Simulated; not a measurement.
Consider the ligand exchange at the Si–F bond: `C=C[SiH](F)F` + `N[SiH2]F` → `C=C[SiH](F)N[SiH2]F` + H–F.

Computed with an electronic-structure code on PBE0-D4/def2-TZVP structures; ΔE is electronic, products minus reactants. CBS: MP2 limit from def2 TZ/QZ plus the TZ coupled-cluster correction, frozen cores. This one scheme is used for every species. DFT in def2-TZVPP. B3LYP here is the variant with VWN-RPA as its local correlation; programs differ in this. One conformer a species, not always the lowest.

```
             level  ΔE (kJ/mol)  difference from CCSD(T)/CBS
         r2SCAN-D4         80.6                          7.1
          B3LYP-D4         77.3                          3.8
           ωB97M-V         78.0                          4.5
               PBE         81.7                          8.2
            r2SCAN         83.7                         10.2
     HF/def2-TZVPP         96.8                         23.3
CCSD(T)/def2-TZVPP         74.2                          0.7
SCS-MP2/def2-QZVPP         77.8                          4.3
      HF/CBS(def2)         98.5                         25.0
    CCSD/CBS(def2)         76.9                          3.4
       CCSD(T)/CBS         73.5                            0
```

Largest T1 diagnostic among the species: 0.012.

The D4 term adds −14.8 kJ/mol with B3LYP and −8.7 kJ/mol with PBE0; it sums over pairs of atoms, weighted by their polarisabilities, and B3LYP, whose exchange is more repulsive, gets the larger term. In def2-TZVPP, CCSD(T) changes the Hartree–Fock value by −22.5 kJ/mol (the triples alone add −3.4 kJ/mol) and MP2 changes it by −24.9 kJ/mol.

CCSD(T)/CBS has its own doubt, a few kJ/mol and more with outer-core shells, so smaller differences from it don't rank the levels.

Wall times of runs on species here (2 to 14 atoms): CCSD(T)/def2-QZVPP single point, 0.75 s on 2 threads; r2SCAN-D4/def2-TZVPP single point (4 runs), 0.5 to 8 s each on 2 threads, plus one NVIDIA H100 GPU for one of the runs; MP2/def2-QZVPP single point (3 runs), 7 to 32 s each on 2 threads, plus one NVIDIA H100 GPU for one of the runs; PBE0-D4/def2-TZVP vibrational analysis (3 runs), 1.2 s to 3.5 min each on 2 threads. The processor was AMD EPYC 7R13 (where recorded). Some hosts and some GPUs were shared with other jobs. The program was a development build.
